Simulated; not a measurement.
Reactions of `O[SiH](P)S`.

Calculated with an electronic-structure code (gas phase, PBE0-D4/def2-TZVP geometries, no zero-point term in ΔE). CCSD(T)/CBS is the MP2 limit (def2-TZVPP, def2-QZVPP) plus CCSD(T) − MP2 in def2-TZVPP, frozen cores. This one scheme is used for every species. DFT in def2-TZVPP. B3LYP here is the variant with VWN-RPA as its local correlation; programs differ in this. For Se outer-core shells are correlated without core-valence functions, which leaves a few kJ/mol of doubt a bond. Scalar relativity is left out up to krypton. One conformer a species, not always the lowest.

| reaction | B3LYP-D4 (kcal/mol) | PBE-D4 (kcal/mol) | B2PLYP (kcal/mol) | ωB97X-V (kcal/mol) | CCSD(T)/CBS(def2) (kcal/mol) |
| --- | --- | --- | --- | --- | --- |
| `O[SiH](P)S` + `O[SiH2][SiH2]F` → `O[SiH2][SiH](O)S` + `F[SiH2]P` | -1.2 | -1.5 | -0.9 | -1.0 | -0.9 |
| `O[SiH](P)S` + `C[SiH2][SiH2]O` → `C[SiH](O)S` + `O[SiH2][SiH2]P` | -4.0 | -3.5 | -4.0 | -4.0 | -4.1 |
| `O[SiH](P)S` + `S[SiH2]Cl` → `O[SiH](S)S` + `P[SiH2]Cl` | -0.3 | -0.2 | -0.2 | -0.3 | -0.4 |
| `O[SiH](P)S` + `[OH][AlH][SiH2]O` → `[OH][AlH][SiH2]P` + `O[SiH](O)S` | -9.8 | -9.6 | -10.2 | -9.8 | -10.3 |
| `O[SiH](P)S` + `N[SiH2][SiH3]` → `O[SiH]([SiH3])P` + `N[SiH2]S` | 0.4 | 0.7 | 0.4 | 0.6 | 0.4 |
| `O[SiH](P)S` + CH₃SH → `CSP` + `O[SiH2]S` | 2.9 | 3.9 | 2.5 | 3.3 | 3.3 |
| `O[SiH](P)S` + `CSB(C)N` → `CB(N)P` + `CS[SiH](O)S` | 2.0 | 2.5 | 1.9 | 2.1 | 1.8 |
| `O[SiH](P)S` + `[SeH][SiH2][SeH]` → `P[Se][SiH2][SeH]` + `O[SiH2]S` | 0.6 | 2.0 | 0.5 | 1.6 | 1.0 |
| `O[SiH](P)S` + `PBS` → `PBSP` + `O[SiH2]S` | 4.4 | 5.6 | 4.0 | 5.1 | 4.8 |
| `O[SiH](P)S` + `CO[SiH3]` → `CO[SiH](O)S` + `[SiH3]P` | -5.1 | -5.0 | -5.2 | -5.5 | -5.4 |

Largest T1 diagnostic: 0.016, for `PBSP`.

Wall-clock times of runs on species here (6 to 13 atoms): PBE-D4/def2-TZVPP single point (29 runs), 0.4 to 16 s each; wB97X-V/def2-TZVPP single point (29 runs), 0.9 to 30 s each; MP2/def2-QZVPP single point (25 runs), 7 to 74 s each; PBE0-D4/def2-TZVP vibrational analysis (21 runs), 7.5 s to 7.7 min each. They ran on 2 to 4 threads of various AMD EPYC, Arm Neoverse and Intel Xeon processors (where recorded). Some hosts were shared, so the times are rough. The program was a development build.
